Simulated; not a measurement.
PBE against PBE0 for B2Cl3, multiplicity 2. Each level is taken at its own relaxed geometries (where no basis is named, def2-TZVP; DFT functionals carry a dispersion term only where D3 is named).

The structure compared is the lowest at PBE0 among those that both levels reach and that pass the checks made (modes over 15 cm⁻¹, clear bonding, no singlet with degenerate open orbitals and, where defined, T1 under 0.022 for singlets or 0.03 for open shells and <S²> within 0.1 of the pure value). Its geometry at PBE0:

```xyz
5

Cl     2.5742    -0.5397    -0.1151
B      0.9428    -0.1988    -0.0421
B     -0.6063     0.1266     0.0270
Cl    -1.1336     1.7920     0.2427
Cl    -1.7771    -1.1801    -0.1125
```
Charge 0, spin multiplicity 2.

```
quantity                                 PBE   PBE0  PBE − PBE0
-------------------------------------  -----  -----  ----------
mean B–B bond (Å)                      1.587  1.584      +0.003
shortest Cl–B bond (Å)                 1.677  1.668      +0.009
longest Cl–B bond (Å)                  1.771  1.760      +0.011
highest mode (cm⁻¹)                     1350   1388         -38
harmonic zero-point energy (kcal/mol)   6.48   6.72       -0.24
```

The ab initio and DFT runs are unrestricted. Only some starts were tried; other isomers or loose complexes may lie lower. Modes are matched by rank, not by symmetry. 

PBE0 is itself an approximate functional, so these are differences between two approximations. Differences are taken before rounding.
Like structures have the same bonds, angles within 12° and torsions within 30°; open shells and d-metal species must also agree within 0.045 Å and 12 % in the top mode, and such a diatomic may not be both longer by over 0.015 Å and stiffer by over 3 % at one level, to screen out the grossest mismatches of electronic state.
Bonds are judged by distance (1.2 times the sum of covalent radii, 1.32 for bridging hydrogen, 1.5 where pieces are held stiffly; atoms across a flat four-ring of two O, N, S or halogen bridges, and doubly bridged s-block atoms, are not joined).
